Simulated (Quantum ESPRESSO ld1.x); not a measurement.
All-electron atom: Ac78+ in [He] 2s1 2p6 3s2 (not the ground configuration).

Calculated with ld1.x of Quantum ESPRESSO 7.5: scalar-relativistic Kohn-Sham, exchange-only LDA, spin-polarised, spherical densities, point nucleus; open shells are filled with parallel spins first.

Energy parts (Ry):
total: -33160.911
kinetic: 40493.583
electron-nucleus: -75386.839
Hartree: 2043.148
exchange: -310.802

Orbitals (lengths in bohr, moments of r in powers of bohr; <r^-3> diverges for s and p1/2; r(90%) holds 90 % of the orbital's charge):
| orbital | occ. | eigenvalue (Ry) | <r^-3> | <r^4> | r(90%) |
|---|---|---|---|---|---|
| 1s up | 1 | -8460.04 | - | 2.315e-07 | 0.0264 |
| 1s down | 1 | -8457.96 | - | 2.315e-07 | 0.0264 |
| 2s up | 1 | -2005.09 | - | 0.00003001 | 0.0922 |
| 2s down | 0 | -2002.63 | - | 0.00003007 | 0.0922 |
| 2p up | 3 | -1776.04 | 42980 | 0.00002574 | 0.0887 |
| 2p down | 3 | -1773.83 | 42980 | 0.00002579 | 0.0888 |
| 3s up | 1 | -824.579 | - | 0.0007922 | 0.208 |
| 3s down | 1 | -824.072 | - | 0.0007940 | 0.208 |
| 3p up | 0 | -758.044 | 12690 | 0.0008374 | 0.211 |
| 3p down | 0 | -757.607 | 12680 | 0.0008393 | 0.212 |
| 3d up | 0 | -714.245 | 1528 | 0.0005460 | 0.191 |
| 3d down | 0 | -713.430 | 1521 | 0.0005488 | 0.191 |
| 4s up | 0 | -442.686 | - | 0.008554 | 0.373 |
| 4s down | 0 | -442.498 | - | 0.008568 | 0.373 |
| 4f up | 0 | -389.409 | 198.9 | 0.004573 | 0.324 |
| 4f down | 0 | -389.331 | 198.5 | 0.004579 | 0.324 |

The highest occupied level is 3s down at -11212.1 eV. The configuration is held as typed, so some empty levels lie below it. The density falls to 0.001 e/bohr^3 at r = 0.42 bohr. Spin moment in Bohr magnetons: 1.

Timing: the run behind this needed 0.89 s of wall time on one thread (processor not recorded).
